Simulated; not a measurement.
Born–Oppenheimer molecular dynamics of CH5Cl2Ga (9 atoms, charge 0, multiplicity 1). It starts at the highest image of a converged band. Of that band: Neighbouring images differ by up to 1.2 eV, so the band resolves the path poorly. A vibrational analysis at the climbing image gives one clearly imaginary mode, 1518i cm⁻¹: a first-order saddle point.

Theory: RHF/def2-SVP.

| Quantity | Value |
| --- | --- |
| ensemble | NVE (velocity Verlet) |
| time step | 0.5 fs |
| steps asked | 200 |
| starting velocities drawn for | 100 K |
| seed | 10777 |

Frames 1 fs apart, positions in Å, forces in eV/Å.

Velocities at 0 fs (Å/ps):

```
Ga 0.20 -1.09 0.93
Cl -1.56 0.77 -0.85
C -1.01 3.36 -4.93
H 6.69 -1.82 -6.35
H 0.99 -7.84 0.65
H -9.00 3.56 4.90
Cl 0.97 0.45 0.50
H 19.89 -12.10 0.79
H 0.93 10.69 6.72
```

```xyz
9
Properties=species:S:1:pos:R:3:forces:R:3 time_fs=0 energy_less_start_eV=0.000 T=100
Ga -0.034 0.436 -0.171 0.04 0.00 0.00
Cl -0.009 -0.112 2.291 0.00 0.01 0.01
C 1.714 0.051 -0.970 -0.01 0.00 0.01
H 1.921 -1.017 -0.895 0.00 -0.01 0.00
H 1.720 0.330 -2.025 0.00 0.01 0.00
H 2.506 0.596 -0.456 0.00 0.00 0.00
Cl -1.954 -0.154 -0.955 -0.03 -0.01 -0.01
H -0.236 1.891 0.711 0.00 0.00 0.00
H -0.178 1.236 1.579 0.00 -0.01 0.00
9
Properties=species:S:1:pos:R:3:forces:R:3 time_fs=1 energy_less_start_eV=0.005 T=94
Ga -0.034 0.435 -0.170 0.08 -0.10 -0.02
Cl -0.010 -0.112 2.290 -0.01 0.00 0.04
C 1.713 0.054 -0.975 0.00 -0.35 0.29
H 1.927 -1.019 -0.902 -0.06 0.20 0.03
H 1.721 0.322 -2.025 0.01 0.15 -0.26
H 2.497 0.599 -0.451 0.06 0.03 -0.04
Cl -1.953 -0.153 -0.955 -0.05 0.00 -0.01
H -0.216 1.879 0.711 -0.06 0.17 0.04
H -0.177 1.246 1.586 0.04 -0.09 -0.08
9
Properties=species:S:1:pos:R:3:forces:R:3 time_fs=2 energy_less_start_eV=0.016 T=82
Ga -0.034 0.434 -0.169 0.11 -0.18 -0.04
Cl -0.012 -0.111 2.289 -0.01 -0.02 0.07
C 1.712 0.058 -0.980 0.01 -0.59 0.49
H 1.933 -1.019 -0.908 -0.10 0.32 0.06
H 1.722 0.316 -2.027 0.02 0.25 -0.41
H 2.488 0.603 -0.446 0.09 0.05 -0.08
Cl -1.952 -0.153 -0.954 -0.07 0.01 -0.01
H -0.197 1.869 0.713 -0.11 0.32 0.07
H -0.176 1.256 1.592 0.07 -0.16 -0.14
9
Properties=species:S:1:pos:R:3:forces:R:3 time_fs=3 energy_less_start_eV=0.026 T=71
Ga -0.033 0.433 -0.168 0.13 -0.25 -0.05
Cl -0.013 -0.110 2.288 -0.02 -0.04 0.09
C 1.711 0.060 -0.984 0.01 -0.65 0.51
H 1.938 -1.015 -0.913 -0.12 0.33 0.09
H 1.723 0.312 -2.033 0.02 0.30 -0.39
H 2.481 0.608 -0.443 0.11 0.05 -0.13
Cl -1.952 -0.153 -0.954 -0.09 0.02 -0.01
H -0.179 1.862 0.715 -0.15 0.43 0.09
H -0.174 1.264 1.596 0.10 -0.20 -0.19
9
Properties=species:S:1:pos:R:3:forces:R:3 time_fs=4 energy_less_start_eV=0.032 T=65
Ga -0.033 0.432 -0.168 0.15 -0.28 -0.06
Cl -0.015 -0.109 2.287 -0.02 -0.06 0.11
C 1.710 0.062 -0.988 0.01 -0.52 0.36
H 1.942 -1.009 -0.918 -0.11 0.22 0.11
H 1.724 0.311 -2.042 0.02 0.30 -0.20
H 2.474 0.612 -0.440 0.12 0.05 -0.18
Cl -1.951 -0.152 -0.953 -0.10 0.02 -0.01
H -0.162 1.859 0.717 -0.19 0.49 0.10
H -0.171 1.270 1.599 0.13 -0.21 -0.24
9
Properties=species:S:1:pos:R:3:forces:R:3 time_fs=5 energy_less_start_eV=0.035 T=62
Ga -0.033 0.431 -0.167 0.16 -0.29 -0.05
Cl -0.017 -0.108 2.287 -0.02 -0.10 0.12
C 1.709 0.064 -0.992 0.00 -0.26 0.12
H 1.945 -1.001 -0.922 -0.07 0.02 0.13
H 1.726 0.313 -2.054 0.01 0.25 0.09
H 2.469 0.618 -0.439 0.11 0.03 -0.22
Cl -1.950 -0.152 -0.953 -0.12 0.03 -0.01
H -0.147 1.860 0.721 -0.21 0.50 0.10
H -0.166 1.275 1.599 0.14 -0.19 -0.27
9
Properties=species:S:1:pos:R:3:forces:R:3 time_fs=6 energy_less_start_eV=0.036 T=61
Ga -0.033 0.429 -0.166 0.17 -0.26 -0.03
Cl -0.018 -0.108 2.286 -0.02 -0.14 0.12
C 1.708 0.065 -0.995 0.00 0.04 -0.11
H 1.948 -0.992 -0.924 -0.02 -0.20 0.14
H 1.728 0.317 -2.064 -0.01 0.19 0.35
H 2.465 0.623 -0.441 0.10 0.02 -0.24
Cl -1.949 -0.151 -0.952 -0.13 0.04 0.00
H -0.135 1.867 0.726 -0.22 0.44 0.08
H -0.161 1.277 1.597 0.14 -0.13 -0.30
9
Properties=species:S:1:pos:R:3:forces:R:3 time_fs=7 energy_less_start_eV=0.034 T=63
Ga -0.032 0.428 -0.165 0.18 -0.23 0.00
Cl -0.020 -0.107 2.285 -0.01 -0.19 0.11
C 1.707 0.067 -0.999 0.00 0.27 -0.23
H 1.950 -0.986 -0.925 0.01 -0.35 0.13
H 1.729 0.323 -2.072 -0.04 0.13 0.51
H 2.462 0.629 -0.444 0.09 0.01 -0.25
Cl -1.948 -0.151 -0.952 -0.14 0.05 0.00
H -0.124 1.877 0.731 -0.22 0.34 0.07
H -0.154 1.279 1.592 0.14 -0.02 -0.33
9
Properties=species:S:1:pos:R:3:forces:R:3 time_fs=8 energy_less_start_eV=0.027 T=70
Ga -0.032 0.427 -0.164 0.18 -0.19 0.05
Cl -0.021 -0.106 2.284 0.00 -0.25 0.09
C 1.706 0.069 -1.002 0.01 0.36 -0.22
H 1.952 -0.982 -0.925 0.02 -0.37 0.10
H 1.730 0.330 -2.074 -0.06 0.08 0.51
H 2.459 0.635 -0.450 0.09 0.00 -0.22
Cl -1.947 -0.150 -0.951 -0.14 0.06 0.00
H -0.115 1.891 0.737 -0.22 0.21 0.06
H -0.145 1.280 1.584 0.12 0.12 -0.36
9
Properties=species:S:1:pos:R:3:forces:R:3 time_fs=9 energy_less_start_eV=0.016 T=83
Ga -0.032 0.425 -0.163 0.19 -0.18 0.10
Cl -0.023 -0.106 2.284 0.01 -0.32 0.06
C 1.705 0.070 -1.006 0.05 0.28 -0.05
H 1.954 -0.982 -0.924 -0.01 -0.25 0.06
H 1.731 0.338 -2.072 -0.08 0.06 0.35
H 2.458 0.640 -0.458 0.10 -0.01 -0.18
Cl -1.947 -0.150 -0.951 -0.15 0.07 0.01
H -0.108 1.907 0.743 -0.21 0.06 0.06
H -0.136 1.282 1.572 0.10 0.29 -0.40
9
Properties=species:S:1:pos:R:3:forces:R:3 time_fs=10 energy_less_start_eV=0.003 T=97
Ga -0.031 0.424 -0.162 0.19 -0.21 0.17
Cl -0.025 -0.105 2.283 0.03 -0.40 0.01
C 1.704 0.073 -1.010 0.09 0.10 0.21
H 1.956 -0.984 -0.922 -0.05 -0.05 0.01
H 1.731 0.346 -2.067 -0.10 0.05 0.07
H 2.457 0.646 -0.468 0.11 -0.01 -0.11
Cl -1.946 -0.149 -0.950 -0.15 0.09 0.01
H -0.104 1.923 0.751 -0.19 -0.08 0.08
H -0.126 1.287 1.557 0.07 0.50 -0.45
9
Properties=species:S:1:pos:R:3:forces:R:3 time_fs=11 energy_less_start_eV=-0.011 T=112
Ga -0.031 0.423 -0.161 0.20 -0.29 0.25
Cl -0.026 -0.105 2.283 0.05 -0.48 -0.05
C 1.703 0.075 -1.014 0.13 -0.08 0.50
H 1.958 -0.987 -0.920 -0.10 0.17 -0.04
H 1.730 0.355 -2.061 -0.12 0.05 -0.23
H 2.458 0.651 -0.479 0.13 -0.02 -0.05
Cl -1.945 -0.149 -0.950 -0.14 0.12 0.01
H -0.101 1.938 0.758 -0.17 -0.18 0.11
H -0.115 1.297 1.537 0.03 0.73 -0.51
```

Of the whole run (100 fs, mean temperature of the second half 1679 K): The conserved energy stayed within 0.34 meV per atom of its start (net change -0.24 meV per atom), so the integration is sound. The kinetic energy rose, since the run started high on the potential surface and went downhill. It ends in pieces (CH3Cl2Ga + H2), so much of that is their flight and rotation, not heat. A run of 0.1 ps of so small a system gives no equilibrium averages. The orbitals stay closed-shell, which can raise the energy where a bond breaks towards radicals; this wasn't checked here.

Time of the run: 3.3 min on 2 threads of Intel(R) Xeon(R) 6975P-C (Granite Rapids) (shared host), peak memory 0.26 GiB.
